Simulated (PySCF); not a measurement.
Geometry (Å), X unknown:
```tsv
atom	x	y	z
X1	1.48	-0.07	0.40
C2	1.69	-0.14	2.55
H3	2.45	0.59	2.88
H4	1.99	-1.14	2.87
H5	0.73	0.12	3.00
C6	2.68	-0.49	-1.33
H7	2.07	-0.33	-2.23
H8	3.03	-1.54	-1.31
H9	3.56	0.17	-1.37
S10	-0.11	1.92	-0.19
C11	-1.28	0.70	-0.39
O12	-2.47	1.11	-0.75
C13	-3.52	0.18	-0.94
S14	-0.95	-0.96	-0.16
H15	-4.40	0.78	-1.23
H16	-3.26	-0.53	-1.73
H17	-3.72	-0.37	-0.01
```

Total charge 0, multiplicity 1, PBE0-D3(BJ)/def2-SVP geometry.

GIAO shieldings of the other atoms, PBE0, x2c-TZVPall-2c with free s on X and pcSseg-1 elsewhere, two-component X2C with screened spin–orbit coupling, gas phase (PySCF).

```json
{"atoms": "S10/S14", "spin-free (ppm)": "256.9", "with spin–orbit (ppm)": "286.5"}
{"atoms": "O12", "spin-free (ppm)": "66.7", "with spin–orbit (ppm)": "65.1"}
{"atoms": "C2/C6", "spin-free (ppm)": "190.0", "with spin–orbit (ppm)": "186.2"}
{"atoms": "C11", "spin-free (ppm)": "-57.3", "with spin–orbit (ppm)": "-49.8"}
{"atoms": "C13", "spin-free (ppm)": "124.1", "with spin–orbit (ppm)": "125.2"}
{"atoms": "H3/H4/H5/H7/H8/H9", "spin-free (ppm)": "30.97", "with spin–orbit (ppm)": "30.89"}
{"atoms": "H15/H16/H17", "spin-free (ppm)": "27.31", "with spin–orbit (ppm)": "27.33"}
```

The difference holds spin–orbit coupling and the nuclei's own spin-dependent field terms, which count from fluorine on.

What is X, and roughly what is its own shielding with spin–orbit coupling?

Results:

X is indium (In); σ = 3687 ppm at X1. The compound is InMe2(S2COMe) (COC1[S][In]([CH3])([CH3])<-[S]=1, C₄H₉InOS₂).

Time and hardware: of two timed runs behind this (inputs of 17 atoms), the shorter needed 3 min of wall time and the longer 9.9 min, on one thread of Arm Neoverse V1. The hosts were shared, so the times are rough.
